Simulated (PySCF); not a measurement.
Here is a job for PySCF.
```python
from pyscf import gto, scf, dft

mol = gto.Mole()
mol.atom = '''
    O    -1.304343   -0.614241    0.071423
    Se    0.012557    0.262200    0.014269
    O     1.396108   -0.500107    0.099429
'''
mol.basis = 'def2-svp'
mol.charge = 0
mol.spin = 2
mol.verbose = 4
mol.build()

mf = dft.UKS(mol)
mf.xc = 'pbe0'
mf.kernel()
g = mf.nuc_grad_method()
grad = g.kernel()
```

### Question
What Mulliken (on the basis functions themselves) charges in atom order does PySCF with PBE0/def2-SVP, gradient give?

### Answer
O1 -0.39, Se2 0.79, O3 -0.39

These charges belong to the triplet that `mol.spin = 2` sets. The ground state of SeO2 is a singlet.

### Question
Predict the nuclear repulsion energy at this geometry.

### Answer
194.4466 Eh

It depends only on the nuclear charges and positions, not on the functional, basis or spin state.

### Question
Roughly what does it cost on one core?

### Answer
around 10 core-seconds (rough).
